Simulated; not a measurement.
Dispersion coefficients C6 (hartree bohr^6) between ground-configuration atoms and ions, from the Casimir-Polder integral (3/pi) of alpha_A(iw) alpha_B(iw). All-electron calculation, non-relativistic Kohn-Sham, exchange-only LDA, spin-polarised, spherical densities, point nucleus. Program: a radial shooting solver on a logarithmic mesh with Libxc functionals. Response by self-consistent Sternheimer equations with the Hartree and adiabatic exchange-only LDA kernel.

\begin{tabular}{lrrrrrrrrr}
C6 & Zn & Ga+ & Ge2+ & As3+ & Se4+ & Br5+ & Kr6+ & Rb7+ & Sr8+ \\ \hline
Zn & 310.3 &  &  &  &  &  &  &  &  \\
Ga+ & 166.9 & 93.44 &  &  &  &  &  &  &  \\
Ge2+ & 107.9 & 61.82 & 41.50 &  &  &  &  &  &  \\
As3+ & 76.25 & 44.41 & 30.12 & 22.02 &  &  &  &  &  \\
Se4+ & 56.91 & 33.56 & 22.94 & 16.87 & 12.99 &  &  &  &  \\
Br5+ & 44.08 & 26.26 & 18.07 & 13.35 & 10.32 & 8.226 &  &  &  \\
Kr6+ & 35.10 & 21.08 & 14.59 & 10.83 & 8.394 & 6.710 & 5.486 &  &  \\
Rb7+ & 28.55 & 17.27 & 12.01 & 8.943 & 6.954 & 5.572 & 4.565 & 3.806 &  \\
Sr8+ & 23.63 & 14.38 & 10.04 & 7.500 & 5.846 & 4.694 & 3.853 & 3.218 & 2.725 \\
\end{tabular}

Static polarisabilities (bohr^3): Zn ([Ar] 3d10 4s2) 41.75, Ga+ ([Ar] 3d10 4s2) 18.25, Ge2+ ([Ar] 3d10 4s2) 10.61, As3+ ([Ar] 3d10 4s2) 6.995, Se4+ ([Ar] 3d10 4s2) 4.962, Br5+ ([Ar] 3d10 4s2) 3.694, Kr6+ ([Ar] 3d10 4s2) 2.848, Rb7+ ([Ar] 3d10 4s2) 2.255, Sr8+ ([Ar] 3d10 4s2) 1.824. The combination rule 2 Ca Cb / ((alpha_b/alpha_a) Ca + (alpha_a/alpha_b) Cb) gives 74.50 for Zn-As3+, against 76.25 from the integral.

Run times: 9 timed runs behind this needed 0.48 to 0.56 s of wall time each (median 0.49 s), on one thread (processor not recorded).
